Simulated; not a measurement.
Consider the formal exchange of groups at a C–N bond: `C#CN(C)[SiH3]` + `CC(N)S` → `C#CC(C)(N)S` + `CN[SiH3]`.

Program: an electronic-structure code. Geometries: PBE0-D4/def2-TZVP. ΔE: electronic, gas phase. CBS: MP2 limit from def2 TZ/QZ plus the TZ coupled-cluster correction, frozen cores. DFT in def2-TZVPP. B3LYP here is the variant with VWN-RPA as its local correlation; programs differ in this. One conformer a species, not always the lowest.

Question: Is it downhill or uphill in electronic energy at CCSD(T)/CBS, and by how much? (An estimate is asked.)

Answer: The calculation gave: Downhill: ΔE = -26.7 kJ/mol.

Question: What do these levels give: PBE-D4, B3LYP-D4, PBE, HF/def2-TZVPP, CCSD(T)/def2-TZVPP, HF/def2-QZVPP? (Best estimate.)

Answer: The calculation gave: PBE-D4 -14.4, B3LYP-D4 -14.9, PBE -12.7, HF/def2-TZVPP -14.7, CCSD(T)/def2-TZVPP -26.9, HF/def2-QZVPP -14.1 kJ/mol.

Largest T1 diagnostic among the species: 0.012.

In def2-TZVPP, CCSD(T) changes the Hartree–Fock value by −12.2 kJ/mol (the triples alone add −1.6 kJ/mol) and MP2 changes it by −15.4 kJ/mol.

Wall times of runs on species here (10 to 13 atoms): PBE-D4/def2-TZVPP single point (4 runs), 3.3 to 4.6 s each; CCSD(T)/def2-TZVPP single point (4 runs), 53 s to 9.5 min each. They ran on 2 to 4 threads of various AMD EPYC and Arm Neoverse processors (where recorded). Some hosts were shared, and the program was a development build.
